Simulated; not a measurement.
The uranium ion U69+, 23 electrons, occupied as [Ar] 3d5. All-electron calculation, scalar-relativistic Kohn-Sham, PBE, spin-polarised, spherical densities, finite nucleus; open shells are filled with parallel spins first (spin-orbit coupling, left out, can overturn this in heavy ions); Fermi nuclear charge, rms radius 5.8571 fm. Program: a radial shooting solver on a logarithmic mesh with Libxc functionals.

Normalised radial functions P(r) = r R(r), r in bohr:

```
   r/bohr * 2p down, o 3s up, + 3s down (the largest magnitude, 4.2, reaches the edge; | marks zero, & curves that meet)
0.0006788                             *  &
0.0007532                             *  &
0.0008425                             *  &
0.0009349                             *   &
 0.001046                             *   &
  0.00116                             *   &
 0.001287                             *   &
  0.00144                             *    &
 0.001598                             |*   &
 0.001787                             |*   &
 0.001983                             |*    &
 0.002218                             |*    &
 0.002461                             |*    &
 0.002731                             |*    &
 0.003055                             | *    &
 0.003389                             | *    &
 0.003791                             | *    &
 0.004207                             | *    &
 0.004705                             |  *   &
 0.005221                             |  *   +o
 0.005793                             |   *  &
 0.006479                             |    * &
  0.00719                             |    * &
 0.008042                             |     *&
 0.008923                             |     &*
 0.009981                             |    &   *
  0.01107                             |   &     *
  0.01229                             |  &       *
  0.01374                             | &          *
  0.01525                             &             *
  0.01706                            &|               *
  0.01893                          &  |                 *
  0.02117                        &    |                   *
  0.02349                      &      |                    *
  0.02607                     &       |                      *
  0.02916                   &         |                        *
  0.03235                  &          |                         *
  0.03618                 &           |                          *
  0.04015                  &          |                          *
  0.04491                  &          |                          *
  0.04983                    &        |                         *
  0.05529                      &      |                        *
  0.06185                          &  |                      *
  0.06862                             |&                   *
  0.07676                             |    &            *
  0.08517                             |        &     *
  0.09526                             |           *&
   0.1057                             |        *      &
   0.1173                             |      *          &
   0.1312                             |    *             &
   0.1456                             |  *               &
   0.1628                             | *              &
   0.1807                             |*             &
   0.2021                             |*          &
   0.2242                             *        &
   0.2488                             *     &
   0.2783                             *   &
   0.3088                             * &
   0.3454                             *&
   0.3832                             *&
   0.4286                             &
   0.4756                             &
```

2p down: eigenvalue -23131 eV, 0 radial nodes, <r> = 0.0530 bohr, 90 % of the charge inside 0.0866 bohr. 3s up: eigenvalue -10119.4 eV, 2 radial nodes at r = 0.0157, 0.0677 bohr, <r> = 0.142 bohr, 90 % of the charge inside 0.208 bohr. 3s down: eigenvalue -10081.3 eV, 2 radial nodes at r = 0.0157, 0.0676 bohr, <r> = 0.142 bohr, 90 % of the charge inside 0.208 bohr.

Run time: the run behind this took 0.13 s of wall time on one thread (processor not recorded).
